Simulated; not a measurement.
Results of a calculation; reference values are marked as such.
Ac X, configuration [Hg].

Code: a radial shooting solver on a logarithmic mesh with Libxc functionals. Model: Dirac Kohn-Sham, BLYP, spin-unpolarised, spherical densities, finite nucleus; Fermi nuclear charge, rms radius 5.6697 fm.

Energy parts (eV):
| part | energy |
|---|---|
| total | -700866.81 |
| kinetic | 843145.67 |
| electron-nucleus | -1786031.87 |
| Hartree | 254207.89 |
| exchange-correlation | -12188.50 |

Orbitals (lengths in bohr, moments of r in powers of bohr):
orbital  occ.  eigenvalue (eV)       <r^4>      <r>  small-component weight
1s1/2       2        -106881.4   2.337e-07  0.01433                1.18e-01
2s1/2       2        -19805.08  0.00003223  0.05946                2.76e-02
2p1/2       2        -19097.35  0.00001858  0.04832                2.78e-02
2p3/2       4        -15846.85  0.00003334  0.05814                2.38e-02
3s1/2       2        -5022.503    0.001150   0.1546                9.42e-03
3p1/2       2        -4697.435   0.0009796   0.1455                9.39e-03
3p3/2       4        -3955.233    0.001501   0.1632                8.22e-03
3d3/2       4        -3427.968   0.0009596   0.1410                8.11e-03
3d5/2       6        -3274.798    0.001086   0.1463                7.81e-03
4s1/2       2        -1331.798     0.02381   0.3376                3.37e-03
4p1/2       2        -1186.206     0.02445   0.3364                3.27e-03
4p3/2       4        -995.9496     0.03625   0.3723                2.82e-03
4d3/2       4        -760.5592     0.03898   0.3708                2.62e-03
4d5/2       6        -725.2645     0.04356   0.3817                2.50e-03
4f5/2       6        -416.7725     0.05014   0.3756                2.16e-03
4f7/2       8        -407.8725     0.05298   0.3811                2.12e-03
5s1/2       2        -372.0148      0.4526   0.7127                1.04e-03
5p1/2       2        -316.8831      0.5524   0.7444                9.56e-04
5p3/2       4        -273.6287      0.8176   0.8219                8.10e-04
5d3/2       4        -192.2905       1.398   0.9256                6.35e-04
5d5/2       6        -185.8320       1.558   0.9518                6.05e-04
6s1/2       2        -140.4666       7.790    1.468                3.07e-04

The highest occupied level is 6s1/2 at -140.47 eV. The electron density at the nucleus is 4.848e+06 e/bohr^3.

Run time: the run behind this took 0.18 s (wall time) on one thread (processor not recorded).
